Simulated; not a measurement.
Reactions of C2H7GaGe, SMILES `[GeH3][CH]1[CH2][GaH]1`.

Program: an electronic-structure code. Geometries: PBE0-D4/def2-TZVP. ΔE: electronic, gas phase. CBS: MP2 limit from def2 TZ/QZ plus the TZ coupled-cluster correction, frozen cores. This one scheme is used for every species. Elements past krypton have def2 core potentials. For Ga, Ge, Te outer-core shells are correlated without core-valence functions, which leaves a few kJ/mol of doubt a bond. Scalar relativity is left out up to krypton. Each species was taken in one conformer, which may not be the lowest.

```json
{"reaction": "`[GeH3][CH]1[CH2][GaH]1` + `OC[TeH]` → `[GeH3][O]C[TeH]` + `[CH2]1[CH2][GaH]1`", "MP2/CBS(def2) (kcal/mol)": "4.0", "CCSD(T)/CBS(def2) (kcal/mol)": "7.2"}
{"reaction": "`[GeH3][CH]1[CH2][GaH]1` + `O[SiH](O)F` → `O[SiH](F)[O][GeH3]` + `[CH2]1[CH2][GaH]1`", "MP2/CBS(def2) (kcal/mol)": "-0.4", "CCSD(T)/CBS(def2) (kcal/mol)": "2.3"}
{"reaction": "`[GeH3][CH]1[CH2][GaH]1` + `BO` → `B[O][GeH3]` + `[CH2]1[CH2][GaH]1`", "MP2/CBS(def2) (kcal/mol)": "3.6", "CCSD(T)/CBS(def2) (kcal/mol)": "6.4"}
{"reaction": "`[GeH3][CH]1[CH2][GaH]1` + `C[SiH2]O` → `C[SiH2][O][GeH3]` + `[CH2]1[CH2][GaH]1`", "MP2/CBS(def2) (kcal/mol)": "-0.2", "CCSD(T)/CBS(def2) (kcal/mol)": "2.6"}
{"reaction": "`[GeH3][CH]1[CH2][GaH]1` + `CC` → `C[CH2][GeH3]` + `[CH2]1[CH2][GaH]1`", "MP2/CBS(def2) (kcal/mol)": "12.7", "CCSD(T)/CBS(def2) (kcal/mol)": "15.7"}
{"reaction": "`[GeH3][CH]1[CH2][GaH]1` + `N=C1O[SiH2]1` → `[GeH3]/[N]=C1\\O[SiH2]1` + `[CH2]1[CH2][GaH]1`", "MP2/CBS(def2) (kcal/mol)": "4.5", "CCSD(T)/CBS(def2) (kcal/mol)": "8.4"}
{"reaction": "`[GeH3][CH]1[CH2][GaH]1` + SiH₄ → `[SiH3][CH]1[CH2][GaH]1` + GeH₄", "MP2/CBS(def2) (kcal/mol)": "-2.5", "CCSD(T)/CBS(def2) (kcal/mol)": "-2.7"}
```

Largest T1 diagnostic: 0.017, for `N=C1O[SiH2]1`.

Wall times of runs on species here (5 to 12 atoms): PBE0-D4/def2-TZVP relaxation (17 runs), 2 to 62 s each; PBE0-D4/def2-TZVP vibrational analysis (15 runs), 9 s to 3.8 min each. They ran on 2 to 4 threads of various AMD EPYC, Arm Neoverse and Intel Xeon processors (where recorded). Some hosts were shared, and the program was a development build.
